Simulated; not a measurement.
Numerical settings for neutral curium, [Rn] 5f7 6d1 7s2. Method: scalar-relativistic Kohn-Sham, PBE, spin-polarised, spherical densities, point nucleus; open shells are filled with parallel spins first (spin-orbit coupling, left out, can overturn this in heavy ions); computed with a radial shooting solver on a logarithmic mesh with Libxc functionals. The defaults (mesh step 0.008 in ln r, mesh end at 40 bohr or more with all orbitals vanishing there, Anderson mixing 0.5 over 9 steps, residual threshold near 1e-9 with the energy settled to 1e-9 hartree or 1e-11 of itself, here a cap of 67 iterations) give E = -31225.936 hartree and 6d at -2.447 eV in 15 iterations. Run on one thread of a shared host, so times are rough (Arm Neoverse V2): 0.38 s of CPU time, 0.38 s wall, 15 iterations on 2728 mesh points. Changes against that run (0 stands for a change within the tolerance of the run):

setting                    iterations  converged  E (mhartree)  e(6d) (meV)  CPU (s)
mesh step in ln r 0.05             15        yes        +0.398      -0.0115     0.08
mesh step in ln r 0.02             15        yes      +0.00199            0     0.16
mesh step in ln r 0.2               4         no      diverged            -     0.01
mesh end (bohr) 20                 15        yes             0      +0.0259     0.37
mesh end (bohr) 400                15        yes             0            0     0.38
residual threshold 0.001           10        yes             0       +0.125      0.3
residual threshold 0.1             10        yes             0       +0.125      0.3
mixing 0.01                        44        yes             0            0        1
linear mixing, mixing 0.8          67         no     +1.49e+04    -9.06e+04        3
linear mixing, mixing 0.5          30        yes             0            0     0.63
mixing history 2                   23        yes             0            0     0.52
iteration cap 2                     2         no     -1.17e+03    -2.87e+03     0.09

No run marked as converged misses the energy by more than 1 mhartree. A mesh that ends early acts as a hard wall.
